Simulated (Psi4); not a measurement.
Someone meant to run MP2/STO-3G (Psi4 1.11) on C3H7O2, charge -1, singlet, geometry from GFN2-xTB (a state made from the parent by changing its charge) (a gas-phase anion, which may not be bound at this level).

Input for Psi4:
```
memory 2 GB

molecule {
-1 1
C     1.97773645    0.37732039    0.06576678
O     1.17788326   -0.60494902   -0.51743340
C    -0.19546229   -0.21479237   -0.66583173
C    -1.02995615    0.04689024    0.64236821
O    -2.29363174    0.24498665    0.40611482
H     1.89310648    1.33391365   -0.47278045
H     1.71951790    0.55392028    1.11650170
H     3.01068901    0.02232612    0.00599687
H    -0.66224896   -1.04470813   -1.20093556
H    -0.24875420    0.68322052   -1.30180775
H    -0.79392121   -0.85256159    1.31869963
H    -0.50630936    0.92707848    1.17105472
}

set {
  basis sto-3g
  docc [22, 1]
}

energy('mp2')
print_variables()
```

The log (banner, timings and long lists left out):

```
    SCF Algorithm Type (re)set to DF.

   => Loading Basis Set <=

    Name: STO-3G
    Role: ORBITAL
    Keyword: BASIS

Traceback (most recent call last):
  File "psi4", line 375, in <module>
  File "<string>", line 33, in <module>
  File "site-packages/psi4/driver/driver.py", line 533, in energy
  File "site-packages/psi4/driver/procrouting/proc.py", line 167, in select_mp2
  File "site-packages/psi4/driver/procrouting/proc.py", line 4366, in run_dfmp2
  File "site-packages/psi4/driver/procrouting/proc.py", line 1939, in scf_helper
  File "site-packages/psi4/driver/procrouting/proc.py", line 1438, in scf_wavefunction_factory

RuntimeError:
Fatal Error: Input DOCC array has the wrong dimensions
The most recent 5 function calls were:

psi::PsiException::PsiException(std::__cxx11::basic_string<char, std::char_traits<char>, std::allocator<char> >, char const*, int)

Printing out the relevant lines from the Psithon --> Python processed input file:
    H    -0.50630936    0.92707848    1.17105472
    """)
    core.IO.set_default_namespace("")
    core.set_global_option("BASIS", "sto-3g")
    core.set_global_option("DOCC", [22, 1])
--> energy('mp2')
    print_variables()

!----------------------------------------------------------------------------------!
!                                                                                  !
! Fatal Error: Input DOCC array has the wrong dimensions                           !
! The most recent 5 function calls were:                                           !
! psi::PsiException::PsiException(std::__cxx11::basic_string<char,                 !
!     std::char_traits<char>, std::allocator<char> >, char const*, int)            !
!                                                                                  !
!----------------------------------------------------------------------------------!
```

### Question
Diagnose this run.

### Answer
docc doesn't fit the electrons and irreps. The program stops before any SCF cycle: `Fatal Error: Input DOCC array has the wrong dimensions`. Mend: drop docc.
```diff
   basis sto-3g
-  docc [22, 1]
 }
```
The mended run converges to -263.92981 Eh.
